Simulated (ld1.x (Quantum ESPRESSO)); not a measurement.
## O: TM pseudisation with PBEsol, scalar-relativistic reference atom.

oxygen, norm-conserving Troullier–Martins (Kleinman–Bylander form), made with ld1.x (Quantum ESPRESSO) 7.5 (PBEsol, scalar-relativistic). Core [He], reference 2s1.75 2p4.25. Waves: 2p (bound): rc 2.15 bohr; 2s (bound): rc 0.90 bohr. Local part: the s channel. Core correction: none.

Results:

```json
{"Cutoffs needed": "70 Ry and 160 Ry (the cutoffs (Ry, on a coarse ladder) from which the occupation-weighted sum of valence levels, in a spherical-Bessel basis at the reference potential, stays within 10 and 1 mRy of its value at 400 Ry)", "Ghost test": "no extra level below or beside the all-electron valence levels (p, s, d, f tested) (spherical-Bessel basis up to 400 Ry, 20 bohr box)", "Largest excitation error": "+908 meV (all-electron minus pseudo) for 2s2 2p2, out of 7 test configurations"}
```

Generation and tests took about 0.81 s on one core of a shared server CPU.
